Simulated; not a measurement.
# Energy profile

The step: CH₅BClN ([CH3][B]([NH2])[Cl]) → CH₄BN ([CH3][B][NH]) + HCl; bonds formed: Cl2–H4; bonds broken: B1–Cl2, N3–H4 (atoms numbered as in the saddle structure below).

| atom | x (Å) | y (Å) | z (Å) |
| --- | --- | --- | --- |
| B1 | -0.3028 | 0.1895 | 0.0884 |
| Cl2 | 0.4104 | -1.1825 | -2.1276 |
| N3 | -1.3384 | 0.3442 | -0.6728 |
| H4 | -0.8174 | -0.3426 | -1.6079 |
| C5 | 0.8540 | 0.0721 | 1.0608 |
| H6 | -2.2330 | 0.7950 | -0.6432 |
| H7 | 1.7576 | 0.5001 | 0.6226 |
| H8 | 1.0454 | -0.9779 | 1.2896 |
| H9 | 0.6242 | 0.6022 | 1.9902 |

Electronic energies by CCSD(T) at an estimated basis limit (MP2 extrapolated from triple and quadruple zeta, plus CCSD(T) − MP2 in triple zeta), on PBE0-D4/def2-TZVP structures; CH5BClN, singlet; no counterpoise correction. Computed with an electronic-structure code (basis: def2-TZVPP and def2-QZVPP); correlated methods freeze the cores. Extrapolation: Hartree–Fock as exp(−7.88 √X), correlation as X^−2.97.

Problem. Give the profile in eV, counted from the start structure. (To be estimated.)

Solution. By the calculation:
```tsv
point	eV
start structure	0.000
saddle	2.786
end structure	2.139
separated: CH4BN (linked as [CH3][B][NH]; B1, N3, C5, H6, H7, H8, H9; singlet) + HCl (Cl2, H4; singlet)	2.324
```

No T1 diagnostic of these runs exceeds 0.015. The end structure is not quite a true minimum (one mode of 32i cm⁻¹).

For scale, one of the runs: CCSD(T)/def2-TZVPP, 205 basis functions, launched by `dft run in.yaml --threads 4 --pin off --events-out ev --progress --plain --max-ram 9574MiB`. Hardware: 4 CPU threads of an Arm Neoverse V1, shared host. Wall time 49 s; peak host memory 2.7 GiB.
